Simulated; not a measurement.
`C=C1[SiH2][SiH2]S1` at its PBE0-D4/def2-TZVP geometry, where that method's forces vanish. The species carries charge 0 and has multiplicity 1.

```xyz
11

C    -0.9009    0.5381   -1.9365
C    -0.3823    0.3935   -0.7213
Si    0.8962   -0.8078   -0.0410
Si    0.1605    0.0214    2.0046
S    -0.8479    1.4040    0.6774
H    -0.5715   -0.0970   -2.7518
H    -1.6597    1.2803   -2.1653
H     2.2865   -0.4070   -0.3875
H     0.6977   -2.2322   -0.4221
H    -0.7819   -0.7955    2.8146
H     1.1032    0.7023    2.9290
```

(1) What forces (eV/Å) does r2SCAN-D4/def2-TZVPP give on these atoms? (Best estimate.)

Results:

(1) Computed: 
```
C1  -0.120  0.045 -0.244
C2   0.133 -0.134  0.060
Si3  0.027 -0.035  0.001
Si4  0.041 -0.036  0.093
S5  -0.084  0.159  0.095
H6   0.001  0.006  0.014
H7   0.007 -0.008 -0.004
H8  -0.012 -0.008 -0.002
H9   0.011  0.010 -0.010
H10  0.010  0.011 -0.003
H11 -0.017 -0.011  0.000
```

Wall-clock times of runs on this molecule (11 atoms): PBE0-D4/def2-TZVPP single point, 4.1 s; r2SCAN-D4/def2-TZVPP single point, 6.5 s; PBE0-D4/def2-TZVP relaxation, 66 s. They ran on 4 threads of Arm Neoverse V1. The hosts were shared, and the program was a development build.
